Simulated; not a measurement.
Two structures of CH₇BN₂, closed shell, reached by relaxing down either side of one saddle point (PBE0-D4/def2-TZVP). Energies are electronic, without zero-point energy. Computed with an electronic-structure code (basis: def2-TZVPP and def2-QZVPP); correlated methods freeze the cores. Extrapolation: Hartree–Fock as exp(−7.88 √X), correlation as X^−2.97. First:

```csv
atom,x (Å),y (Å),z (Å)
B1,0.3176,-0.7170,0.3768
N2,1.6304,-1.2315,0.4424
N3,-0.0034,0.4783,-0.2926
C4,-1.3184,1.0563,-0.3942
H5,0.7175,1.0102,-0.7534
H6,-0.5656,-1.3257,0.9161
H7,1.8393,-2.0852,0.9242
H8,2.4352,-0.7981,0.0252
H9,-2.0297,0.4142,0.1263
H10,-1.6518,1.1476,-1.4344
H11,-1.3711,2.0509,0.0635
```

Second:

```xyz
11
angstrom
B 0.0803 -0.6283 0.2357
N 1.6827 -0.8483 0.2729
N -0.1873 0.5883 -0.2175
C -1.5032 1.1255 -0.3830
H 2.0033 0.0560 -0.0790
H -0.5311 -1.5932 0.6188
H 2.0579 -1.0104 1.2034
H 2.0137 -1.5931 -0.3343
H -2.3196 0.4420 -0.0997
H -1.6723 1.4202 -1.4266
H -1.6246 2.0413 0.2094
```

Question: Which bonds change from the first to the second?

Answer: CH₇BN₂ ([CH3][NH][BH][NH2]) → CH₄BN ([BH][N][CH3]) + NH₃ (still joined by a long B–N bond); bonds formed: N2–H5; bonds broken: N3–H5; bonds weakened to dative contacts: B1–N2.

Question: Give the saddle point's structure and its height above each. (An estimate is asked for; the value comes from the calculation.)

Answer: By the calculation: 242.3 kJ/mol above the first and 49.1 kJ/mol above the second (CCSD(T) at an estimated basis limit (MP2 extrapolated from triple and quadruple zeta, plus CCSD(T) − MP2 in triple zeta)).
```
11
angstrom
B 0.0745 -0.8537 0.3214
N 1.6437 -0.8353 0.2691
N -0.1599 0.3950 -0.1451
C -1.3653 1.1235 -0.3864
H 1.2390 0.2600 -0.1343
H -0.5778 -1.7846 0.6931
H 2.1424 -0.8670 1.1506
H 2.0977 -1.4524 -0.3940
H -2.2651 0.5458 -0.1413
H -1.4385 1.4229 -1.4380
H -1.3909 2.0459 0.2049
```

No T1 diagnostic of these runs exceeds 0.015.

Labels in which every atom is bracketed show which atoms are joined, not bond orders.

For scale, one of the runs: CCSD(T)/def2-TZVPP, 222 basis functions, launched by `dft run in.yaml --threads 4 --pin off --events-out ev --progress --plain --max-ram 9574MiB`. Time: 52 s of wall clock on 4 CPU threads of an Arm Neoverse V1; the host was shared. Peak host memory: 3.7 GiB.
